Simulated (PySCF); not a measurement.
# Orbital energies and ionisation energy

C6H4F2.
Geometry (PBE0-D3(BJ)/def2-SVP, Å), atoms numbered from 1 in this order:
```xyz
12
C6H4F2 angstrom
F      1.151    2.123    0.285
C      0.535    0.957    0.132
C     -0.846    0.892    0.024
C     -1.467   -0.347   -0.139
C     -0.703   -1.511   -0.192
C      0.686   -1.443   -0.082
C      1.300   -0.210    0.079
F      2.620   -0.119    0.182
H     -1.417    1.822    0.068
H     -2.554   -0.397   -0.224
H     -1.187   -2.482   -0.319
H      1.312   -2.336   -0.120
```

Level: CAM-B3LYP/def2-SVPD (PySCF). Frontier orbitals with their largest atomic shares (Löwdin; up to four atoms above 4 %):

```json
{"orbital": "HOMO−3", "ε (eV)": "-12.13", "main atoms": "C4 17 %, C5 17 %, C3 14 %, C6 14 %"}
{"orbital": "HOMO−2", "ε (eV)": "-11.84", "main atoms": "C2 12 %, C7 12 %, F1 11 %, F8 11 %"}
{"orbital": "HOMO−1", "ε (eV)": "-9.03", "main atoms": "C3 25 %, C6 25 %, C5 11 %, C4 11 %"}
{"orbital": "HOMO", "ε (eV)": "-8.62", "main atoms": "?"}
{"orbital": "LUMO", "ε (eV)": "0.33", "main atoms": "C6 22 %, C3 22 %, C2 11 %, C7 11 %"}
{"orbital": "LUMO+1", "ε (eV)": "0.66", "main atoms": "C4 20 %, C5 20 %, C7 15 %, C2 15 %"}
{"orbital": "LUMO+2", "ε (eV)": "1.50", "main atoms": "C5 16 %, C4 16 %, H11 15 %, H10 15 %"}
```

What vertical ionisation energy does ΔSCF give, and how far is −ε(HOMO) from it?

ΔSCF: 9.44 eV (911 kJ/mol; threshold wavelength 131 nm); ⟨S²⟩ of the doublet left behind is 0.773, against 0.75 for a pure doublet. −ε(HOMO) is 8.62 eV, 0.82 eV below it. For the exact functional −ε(HOMO) would equal the first vertical ionisation energy; CAM-B3LYP (range-separated hybrid) falls short of its own ΔSCF value by 9 %.

On which atoms does the HOMO lie?

C4 (aromatic CH carbon) 18 %, C5 (aromatic CH carbon) 18 %, C7 (aromatic C–F carbon) 18 %, C2 (aromatic C–F carbon) 18 %, so no atom holds as much as 40 %. The HOMO−1 lies 0.41 eV lower.

With α = 67.8 au, estimate the like-pair dispersion coefficient by London's formula C6 = (3/4)α²I.

I = 0.3470 Eh, so C6 ≈ 1200 au, a rough estimate.

What kinetic energy would electrons from this vertical process carry with He II light (40.814 eV)?

40.81 − 9.44 = 31.37 eV.

How many of the 10 lowest singlet excitations (vertical TDDFT, same level) lie below the ionisation energy?

All 10; they run from 5.41 to 8.19 eV.

Shift the occupied levels rigidly so that −ε(HOMO) equals the ΔSCF value. What binding energies result?

The shift is +0.82 eV: HOMO 9.44, HOMO−1 9.85, HOMO−2 12.66, HOMO−3 12.95 eV. A rigid shift is only a rough guide to the deeper ionisations.

Geometry: PBE0-D3(BJ)/def2-SVP; no solvent, vibrations or thermal averaging.

Timing: the TDDFT CAM-B3LYP/def2-SVPD run behind this (12 atoms in its input) took 55 s on one thread (processor not recorded).
